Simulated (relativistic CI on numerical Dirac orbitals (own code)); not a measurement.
**Radial parameters of Cf LI**

Method of calculation: Dirac-Coulomb-Breit CI, KLI orbitals optimised for each configuration, QED by a radiative potential, unscaled Slater integrals (own radial code, finite nucleus).

Slater integrals F^k, G^k are unscaled and averaged over j, outside the closed core [Ar] 3d10; ζ comes from projecting the Hamiltonian with its Breit term on Σ l·s of the shell.

- 4s2 4p6 4d10 4f2: F^2(4f,4f) = 393280, F^4(4f,4f) = 258350, F^6(4f,4f) = 189600, ζ(4f) = 49842 cm⁻¹; <r>(4f) = 0.2715, <r^2>(4f) = 0.08353 (bohr units).
- 4s2 4p6 4d9 4f3: ζ(4d) = 235430, F^2(4f,4f) = 392710, F^4(4f,4f) = 257950, F^6(4f,4f) = 189310, F^2(4d,4f) = 342580, F^4(4d,4f) = 222120, G^1(4d,4f) = 340190, G^3(4d,4f) = 237830, G^5(4d,4f) = 175730, ζ(4f) = 49521 cm⁻¹; <r>(4d) = 0.294, <r^2>(4d) = 0.09903, <r>(4f) = 0.2718, <r^2>(4f) = 0.08374 (bohr units).
- 4s2 4p5 4d10 4f3: ζ(4p) = 2.0705e+06, F^2(4f,4f) = 392680, F^4(4f,4f) = 257930, F^6(4f,4f) = 189290, F^2(4p,4f) = 348900, G^2(4p,4f) = 271810, G^4(4p,4f) = 200620, ζ(4f) = 49386 cm⁻¹; <r>(4p) = 0.2905, <r^2>(4p) = 0.09601, <r>(4f) = 0.2718, <r^2>(4f) = 0.08375 (bohr units).

Averages of the first 10 configurations, taken without configuration mixing, which lowers the lowest level and can move excited configurations by several eV; other configurations of the list can lie among them:

```tsv
Configuration	Parity	States	Average energy above the lowest level (eV)
4s2 4p6 4d10 4f2	even	91	29.4
4s2 4p6 4d9 4f3	odd	3640	405.9
4s2 4p5 4d10 4f3	even	2184	871.5
4s2 4p6 4d10 4f 5s	odd	28	550.8
4s2 4p6 4d10 4f 5p	even	84	739.4
4s 4p6 4d10 4f3	odd	728	1316.9
4s2 4p6 4d10 5s2	even	1	1089.8
4s2 4p6 4d9 4f2 5s	even	1820	922.8
4s2 4p6 4d10 4f 5d	odd	140	939.2
4s2 4p6 4d10 5s 5p	odd	12	1274.0
```

Run time: the run behind this took 1.1 s (wall time) on one thread (processor not recorded).
